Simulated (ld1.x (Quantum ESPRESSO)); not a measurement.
# Building the TM potential for potassium (K) (PBEsol, scalar-relativistic).

* Element: potassium
* Generator: ld1.x (Quantum ESPRESSO) 7.5
* Type: norm-conserving Troullier–Martins (Kleinman–Bylander form)
* Functional: PBEsol
* Relativity: scalar-relativistic
* Frozen core: [Ne]
* Valence charge: 9
* Reference configuration: 3s2 3p6 4s1 4p0
* Partial waves: 3s (bound): rc 2.05 bohr; 3d channel at 0.35 Ry: rc 1.90 bohr; 4f channel at -0.1 Ry: rc 2.20 bohr; 3p (bound): rc 1.45 bohr
* Local potential: the p channel
* Core correction: none

Occupied shells without a wave of their own: 4s. They enter only through the test configuration that unscreens the potential.

Results:

- Cutoffs needed: 35 Ry and 55 Ry (the cutoffs (Ry, on a coarse ladder) from which the occupation-weighted sum of valence levels, in a spherical-Bessel basis at the reference potential, stays within 10 and 1 mRy of its value at 400 Ry)
- Ghost test: no extra level below or beside the all-electron valence levels (s, d, f, p tested) (spherical-Bessel basis up to 400 Ry, 20 bohr box)
- Largest excitation error: -133 meV (all-electron minus pseudo) for 3s2 3p6 4s0 4p0, out of 5 test configurations

Generation and tests took about 1.3 s on one core of a shared server CPU.
